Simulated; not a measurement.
Values are calculated unless marked as measured or tabulated.
These are the eigenvalues of the occupied orbitals of an atom or ion with whole-number occupations (Ry). Level of theory: scalar-relativistic Kohn-Sham, PBE, spin-polarised, spherical densities, finite nucleus; Fermi nuclear charge, rms radius of each element as measured or else 0.836 A^(1/3) + 0.57 fm (a radial shooting solver on a logarithmic mesh with Libxc functionals).

| orbital | eigenvalue |
|---|---|
| 1s | -7653.604 |
| 2s | -1407.482 |
| 2p | -1186.738 |
| 3s | -349.8423 |
| 3p | -287.7908 |
| 3d | -230.0774 |
| 4s | -86.51704 |
| 4p | -66.20255 |
| 4d | -44.45328 |
| 4f | -20.94709 |
| 5s | -18.71237 |
| 5p | -12.64620 |
| 5d | -5.99823 |
| 6s | -3.46860 |
| 6p | -2.10674 |

Which element is it, and in what charge state? The configuration may be excited. Open shells, if any, are filled with parallel spins first.

Answer. Z = 88, radium, charge +2: Ra2+ in [Rn]. The list shows which subshells hold electrons but not how many an open one holds; the 1s level, -3826.8 hartree, gives Z - s = 87.5 by -(Z - s)^2/2, which with screening and relativity narrows Z to a few neighbours, and the depths of the outer levels then fix element, charge and occupations together.

The calculation behind this took 0.31 s on one thread (processor not recorded).
